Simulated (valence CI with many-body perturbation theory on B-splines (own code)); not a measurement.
The 39-electron sequence from Nb2+ to Ts78+

Computed by configuration interaction combined with many-body perturbation theory (CI+MBPT): three valence electrons over a frozen Dirac-Fock core [Kr], radial functions for each j: 9 s, 9 p, 10 d, 8 f, 5 g, 3 h, 1 i, with the one-electron correlation potential Σ1, the two-electron term Σ2, the three-electron term Σ3, Breit, model QED; selected CI, second order for the rest, scaled by the run's own slope (own B-spline code, finite nucleus). Basis and details of the method differ along the sequence, and some ions are missing.

Excitation energies in eV above the lowest level of each ion. Labels name the leading LS component, so a column can jump where levels mix; a blank means that no level of the computed list carries the label, and where several do, the lowest of them is shown. The ionisation energies from NIST are mostly theoretical or semi-empirical. By estimate, terms of the open shell hold to 2 to 4 % up to charges of about 25 and to about 1 % beyond; near the neutral end and where shells cross, configurations can be misplaced by 0.1 to 0.6 eV.

```tsv
Ion	Lowest level	IE (eV)	IE, NIST (eV)	4d3 4F_5/2	4d3 4P_3/2	4d3 2H_9/2	4d3 4P_5/2	4d3 2D_5/2	4d3 2P_1/2	4d3 2H_11/2
Nb2+	4d3 4F_3/2	25.093	25.04	0.06350	1.135	1.601	1.254	1.703	1.399	1.643
Pd7+	4d3 4F_3/2	121.21	120 ± 2.1	0.3064	2.073	3.496	2.596	3.775	3.274	3.428
Sb12+	4d3 4F_3/2	265.75	265 ± 3	0.8558	2.929	4.184	4.386	6.256	5.384	5.698
Ba17+	4d3 4F_3/2	455.73	455 ± 3	1.954	4.144	6.881	7.071	9.889	8.595	9.072
Pm22+	4d3 4F_3/2	690.4	689 ± 4	3.899	6.133		10.95	15.09	13.48	14.11
Dy27+	4d3 4F_3/2	969.62	969 ± 4	6.987	9.271		16.13	22.04	20.62	21.38
Lu32+	4d3 4F_3/2	1293.5	1292 ± 4	11.52	13.87		22.68	31.65	30.60	31.49
Os37+	4d3 4F_3/2	1662.3	1660 ± 4	17.81	20.27	22.15	30.84	44.83	44.09	45.08
Tl42+	4d3 4F_3/2	2076.3	2075 ± 4	26.22	28.80	30.97	62.33	41.01	61.81	62.88
Fr48+	4d3 4F_3/2	2633.6	2631 ± 4	39.68	42.43	44.90	90.13	56.50	89.81	90.96
Cm57+	4d3 2D_3/2	3595.2	3593 ± 6	68.42	71.48	74.32	149.1	88.20	148.9	150.2
Md62+	4d3 2D_3/2	4195.8	4194 ± 15	89.80	93.04	96.07	192.7	111.2	192.6	193.8
Sg67+	4d3 2D_3/2	4844.7	4840 ± 40	115.8	119.2	122.4		138.8		
Rg72+	4d3 2D_3/2	5542.7		147.0	150.7	154.0		171.7		
Ts78+	4d3 2D_3/2	6446.1		192.5	196.4	199.8		219.1
```

(1) Does the computed ground configuration or its J change in this range?

Shares of the ionisation energy in eV, for some of the ions:

```json
{"Ion": "Nb2+", "Σ1": "1.15", "Σ2": "0.521", "Σ3": "-0.00397", "Breit": "0.00806", "QED": "0.00241"}
{"Ion": "Sb12+", "Σ1": "2.08", "Σ2": "1.23", "Σ3": "0.00419", "Breit": "-0.0484", "QED": "0.0159"}
{"Ion": "Pm22+", "Σ1": "2.47", "Σ2": "1.46", "Σ3": "0.0134", "Breit": "-0.285", "QED": "0.0406"}
{"Ion": "Lu32+", "Σ1": "2.74", "Σ2": "1.62", "Σ3": "0.0106", "Breit": "-0.763", "QED": "0.0789"}
{"Ion": "Tl42+", "Σ1": "2.94", "Σ2": "1.76", "Σ3": "0.000710", "Breit": "-1.55", "QED": "0.131"}
{"Ion": "Cm57+", "Σ1": "3.17", "Σ2": "1.98", "Σ3": "-0.0174", "Breit": "-3.46", "QED": "0.227"}
{"Ion": "Sg67+", "Σ1": "3.30", "Σ2": "2.15", "Σ3": "-0.0310", "Breit": "-5.33", "QED": "0.287"}
{"Ion": "Ts78+", "Σ1": "3.43", "Σ2": "2.37", "Σ3": "-0.0473", "Breit": "-8.02", "QED": "0.302"}
```

## Answers

(1) No, it stays 4d3 with J = 3/2; its leading component is 99 % 4F at the start and 44 % 2D at the end, where the leading jj configuration holds 100 %.

Time and hardware: 15 timed runs behind this took 37 s to 3.2 min of wall time each (median 66 s), on one thread of various AMD EPYC, Arm Neoverse and Intel Xeon processors. The hosts were shared with other jobs, which can slow a run.
